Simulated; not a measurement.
Two members of one family (Series CuX(AsH3)), computed with an electronic-structure code in the gas phase. A negative affinity means that the extra electron isn't bound at that geometry and level; within about 0.2 eV of zero the sign isn't settled. Binding counts from free atoms in the multiplicity of their measured ground term, without zero-point energy. Names give formal oxidation states. A dash marks a value that wasn't run or was left out as unsound. The structures are stationary points that may keep the symmetry of their start. Remarks come from the PBE and PBE0 runs and from stability tests at other levels; not every state was tested. A HOMO above zero means that the electron is unbound at that level and held by the basis, or that self-interaction error raises the level; the energy of removing that electron tells which.

First: Cu(AsH3)(SH) (singlet, charge 0, B3LYP-D4/def2-SVP geometry).

Cartesian coordinates in Å:
```
Cu 0.958 0.029 0.373
As -1.045 0.088 -0.781
H -1.916 -1.152 -0.868
H -1.034 0.405 -2.263
H -2.149 1.054 -0.396
S 2.872 -0.032 1.375
H 2.315 -0.392 2.560
```

| level | HOMO (eV) | LUMO (eV) | gap (eV) | vertical IE (eV) | vertical EA (eV) | vertical triplet (eV) | binding per atom (eV) |
| --- | --- | --- | --- | --- | --- | --- | --- |
| PBE-D4/def2-TZVP | -4.67 | -1.64 | 3.03 | 7.82 | – | 3.86 | 2.53 |
| r2SCAN-D4/def2-TZVPD | -4.98 | -1.66 | 3.32 | – | -0.21 | – | 2.55 |
| PBE0-D4/def2-TZVP | -5.71 | -0.84 | 4.87 | 7.83 | – | 4.17 | 2.46 |
| PBE0-D4/def2-TZVPD | -5.84 | -1.12 | 4.73 | – | -0.23 | – | 2.47 |
| BHLYP-D4/def2-TZVP | -6.63 | -0.04 | 6.59 | – | – | – | 2.41 |

Metal–donor distances: 1 × As 2.31 Å, 1 × S 2.16 Å. Remarks: HOMO above zero (-1 doublet).

Second: Cu(AsH3)(CN) (singlet, charge 0, B3LYP-D4/def2-SVP geometry).

```xyz
7

Cu    0.579   -0.196   -0.726
As   -0.845    0.326    1.039
H    -2.038    1.231    0.816
H    -0.296    1.015    2.269
H    -1.575   -0.796    1.746
C     1.729   -0.648   -2.134
N     2.446   -0.932   -3.008
```

**Question.** Estimate how these quantities change from the first to the second (second minus first).

**Answer.** 
| level | Δ HOMO (eV) | Δ LUMO (eV) | Δ gap (eV) | Δ vertical IE (eV) | Δ vertical EA (eV) | Δ vertical triplet (eV) | Δ binding per atom (eV) |
| --- | --- | --- | --- | --- | --- | --- | --- |
| PBE-D4/def2-TZVP | -1.54 | -0.47 | 1.08 | 1.68 | – | 0.80 | 0.88 |
| r2SCAN-D4/def2-TZVPD | -1.36 | -0.42 | 0.93 | – | 0.30 | – | 0.76 |
| PBE0-D4/def2-TZVP | -1.94 | -0.43 | 1.52 | 1.85 | – | 0.54 | 0.80 |
| PBE0-D4/def2-TZVPD | -1.84 | -0.39 | 1.45 | – | 0.24 | – | 0.79 |
| BHLYP-D4/def2-TZVP | -2.39 | -0.35 | 2.04 | – | – | – | 0.71 |

Metal–donor distances: 1 × As 2.33 Å, 1 × C 1.87 Å. Remarks: HOMO above zero (-1 doublet).

Wall-clock times with 7 atoms in the input: BHLYP-D4/def2-TZVP single point (2 runs), 2.4 to 2.9 s each; PBE-D4/def2-TZVP single point (6 runs), 1.2 to 8.5 s each; B3LYP-D4/def2-SVP relaxation (2 runs), 8.5 to 9 s each; PBE0-D4/def2-TZVP single point (6 runs), 2.8 to 17 s each; PBE0-D4/def2-TZVPD single point (4 runs), 3.3 to 21 s each; r2SCAN-D4/def2-TZVPD single point (4 runs), 4.6 to 32 s each. They ran on 4 threads of Arm Neoverse V2. Launch command: `dft run in.yaml --threads 4 --pin off --events-out ev --progress --plain --max-ram 3916MiB`. Each time covers all that its run computed. The hosts were shared with other jobs. The program was a development build.
